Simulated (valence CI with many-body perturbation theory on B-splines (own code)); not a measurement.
The numbers below are computed, except where a source is named.
# Energy levels of Hs⁴³⁺

Level of theory: valence CI with perturbative core correlation (CI+MBPT): five valence electrons over a frozen Dirac-Fock core [Kr] 4d10 4f14, radial functions for each j: 9 s, 9 p, 8 d, 6 f, 3 g, 1 h, with the one-electron correlation potential Σ1, the two-electron term Σ2, the three-electron term Σ3, Breit, model QED; selected CI, second order for the rest, scaled by the run's own slope (own B-spline code, finite nucleus).

No measured spectrum was set against this ion. As an estimate, large intervals hold to a few tenths of a per cent, small ones and those within an open d or f shell to about a per cent. The list stops below the first excitations out of the core. The start configuration was taken from a lighter ion of the sequence.

Levels 1 to 9 of 9, with energies above the lowest level, (5s^2 5p1/2^2 5p3/2) J=3/2. "Leading %" is the weight of the configuration and term that name the level; weights of strongly mixed levels are sums over their largest components and can fall short, so below about 35 % the name and the second component can differ from the true leading terms, or belong to a minority configuration. In the jj column 3d3/2^4 stands for four electrons in 3d with j = 3/2.

```
No.  Configuration  Term    J  E (eV)  Leading %      g  Second component                  Leading jj
  1         5s²5p³   ²P°  3/2    0.00         49  1.341   27 % 5s²5p³ ²D°  5s^2 5p1/2^2 5p3/2 (100 %)
  2       5s²5p²5d    ²D  3/2  156.36         42  0.789  33 % 5s²5p²5d ⁴F  5s^2 5p1/2^2 5d3/2 (100 %)
  3       5s²5p²5d    ²D  5/2  197.91         35  1.200  19 % 5s²5p²5d ⁴D   5s^2 5p1/2^2 5d5/2 (99 %)
  4         5s²5p³   ⁴S°  3/2  203.31         55  1.463   44 % 5s²5p³ ²D°  5s^2 5p1/2 5p3/2^2 (100 %)
  5         5s²5p³   ²D°  5/2  207.49        100  1.196                    5s^2 5p1/2 5p3/2^2 (100 %)
  6         5s²5p³   ²P°  1/2  213.25         99  0.659                     5s^2 5p1/2 5p3/2^2 (99 %)
  7          5s5p⁴    ⁴P  5/2  306.82         68  1.469     30 % 5s5p⁴ ²D   5s 5p1/2^2 5p3/2^2 (97 %)
  8          5s5p⁴    ²S  1/2  319.21         63  2.036     24 % 5s5p⁴ ⁴P   5s 5p1/2^2 5p3/2^2 (96 %)
  9          5s5p⁴    ²P  3/2  320.10         48  1.186     33 % 5s5p⁴ ²D   5s 5p1/2^2 5p3/2^2 (94 %)
```

The ionisation energy to 5s²5p² ³P0 of the next ion comes out as 1710.4 eV. All 9 levels together are meant to be complete up to 334.68 eV.

The calculation behind this took 1.8 min of wall time on one thread of Arm Neoverse V1. The host was shared, so the time is rough.
